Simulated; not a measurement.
Reaction (substitution at a C–N bond): `CN1CCC1` + `OB[SiH3]` → `COB[SiH3]` + `C1CNC1`

Gas-phase electronic energies from the program, PBE0-D4/def2-TZVP geometries. CBS: MP2 limit from def2 TZ/QZ plus the TZ coupled-cluster correction, frozen cores. Functionals use def2-TZVPP. B3LYP here is the variant with VWN-RPA as its local correlation; programs differ in this. Each species was taken in one conformer, which may not be the lowest.

Problem. Is it downhill or uphill in electronic energy at CCSD(T)/CBS, and by how much? (Best estimate.)

Solution. Computed: Uphill: ΔE = +36.4 kJ/mol.

Problem. What do these levels give: PBE-D4, B3LYP-D4, ωB97M-V, B2PLYP, B3LYP, HF/def2-TZVPP, MP2/def2-TZVPP, CCSD(T)/def2-TZVPP, HF/def2-QZVPP, HF/CBS(def2), MP2/CBS(def2), CCSD/CBS(def2)? (Best estimate.)

Solution. Computed: PBE-D4 35.6, B3LYP-D4 32.7, ωB97M-V 35.3, B2PLYP 33.0, B3LYP 28.9, HF/def2-TZVPP 27.5, MP2/def2-TZVPP 41.9, CCSD(T)/def2-TZVPP 36.2, HF/def2-QZVPP 27.1, HF/CBS(def2) 27.1, MP2/CBS(def2) 42.1, CCSD/CBS(def2) 35.4 kJ/mol.

Largest T1 diagnostic among the species: 0.014.

The D4 term adds +3.8 kJ/mol with B3LYP and +2.1 kJ/mol with PBE0; it sums over pairs of atoms, weighted by their polarisabilities, and B3LYP, whose exchange is more repulsive, gets the larger term. In def2-TZVPP, CCSD(T) changes the Hartree–Fock value by +8.7 kJ/mol (the triples alone add +1.0 kJ/mol) and MP2 changes it by +14.4 kJ/mol.

Wall times of runs on species here (8 to 14 atoms): PBE-D4/def2-TZVPP single point (4 runs), 1.8 to 3 s each; B97M-V/def2-TZVPP single point (3 runs), 7 s each; MP2/def2-QZVPP single point (4 runs), 11 to 36 s each; CCSD(T)/def2-TZVPP single point (4 runs), 23 s to 4.4 min each. They ran on 2 to 4 threads of various Arm Neoverse and Intel Xeon processors. The hosts were shared with other jobs. The program was a development build.
